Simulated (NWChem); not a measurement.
```csv
,SMILES,formula,geometry optimised at
A,O[Si](C)(O)N,CH7NO2Si,PBE0/def2-SVP
B,Fc1csc(F)n1,C3HF2NS,PBE-D3(BJ)/def2-SVP
C,FC1(F)CC1(F)F,C3H2F4,PBE0/def2-SVP
D,O=C1CC[C@@H]1F,C4H5FO,B3LYP/6-31G* (spherical d)
```

Question: Rank by solvation free energy in water, lowest first, as NWChem gives it at M05-2X/def2-SVP with SMD on gas-phase geometries. Flexible species stand in one conformer each, which need not be the lowest.

Answer: A (-9.1 kcal/mol), D (-5.3 kcal/mol), B (-2.1 kcal/mol), C (0.1 kcal/mol)
